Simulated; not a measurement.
Consider the isomerisation: `OC[SiH](F)S` → `OC(F)[SiH2]S`.

Calculated with an electronic-structure code (gas phase, PBE0-D4/def2-TZVP geometries, no zero-point term in ΔE). CBS: MP2 limit from def2 TZ/QZ plus the TZ coupled-cluster correction, frozen cores. DFT in def2-TZVPP. B3LYP here is the variant with VWN-RPA as its local correlation; programs differ in this. One conformer a species, not always the lowest.

`OC[SiH](F)S`:

Cartesian coordinates in Å:
```
O 0.036 1.362 -0.981
C 0.883 0.405 -0.350
Si -0.128 -0.725 0.762
F -0.724 0.234 1.905
S -1.675 -1.615 -0.370
H -0.312 1.950 -0.305
H 1.348 -0.177 -1.148
H 1.696 0.889 0.207
H 0.635 -1.798 1.440
H -1.761 -0.526 -1.161
```

`OC(F)[SiH2]S`:

Cartesian coordinates in Å:
```
O -0.740 -1.533 -0.664
C 0.441 -0.846 -0.569
F 1.215 -1.353 0.486
Si 0.182 1.015 -0.205
S -1.290 1.092 1.348
H -1.346 -1.200 0.015
H 1.005 -1.048 -1.484
H 1.454 1.666 0.187
H -0.437 1.692 -1.371
H -0.485 0.513 2.258
```

| level | ΔE (kJ/mol) |
| --- | --- |
| r2SCAN-D4 | 185.5 |
| ωB97M-V | 187.6 |
| B2PLYP | 191.4 |
| r2SCAN | 185.5 |
| B3LYP | 185.7 |
| MP2/def2-QZVPP | 203.6 |
| SCS-MP2/def2-QZVPP | 200.7 |
| HF/CBS(def2) | 199.0 |

(1) What does CCSD(T)/CBS give? (Best estimate.)

Largest T1 diagnostic among the species: 0.012.

Results:

(1) The program gave: +195.5 kJ/mol. The listed levels differ from it by -10.0, -7.9, -4.1, -10.0, -9.8, 8.1, 5.2, 3.5 kJ/mol.

From PBE to PBE0 (25 % exact exchange), in def2-TZVPP and without D4, ΔE moves by +7.9 kJ/mol.

CCSD(T)/CBS has its own doubt, a few kJ/mol and more with outer-core shells, so smaller differences from it don't rank the levels.

Wall-clock times of runs on species here (10 atoms): PBE0-D4/def2-TZVPP single point (2 runs), 2.5 to 2.9 s each; r2SCAN-D4/def2-TZVPP single point (2 runs), 4 to 4.6 s each; wB97M-V/def2-TZVPP single point (2 runs), 9.5 to 11 s each; MP2/def2-QZVPP single point (2 runs), 17 to 19 s each; PBE0-D4/def2-TZVP relaxation (2 runs), 30 to 36 s each; CCSD(T)/def2-TZVPP single point (2 runs), 2.1 to 2.3 min each. They ran on 4 threads of Arm Neoverse V2. The hosts were shared with other jobs. The program was a development build.
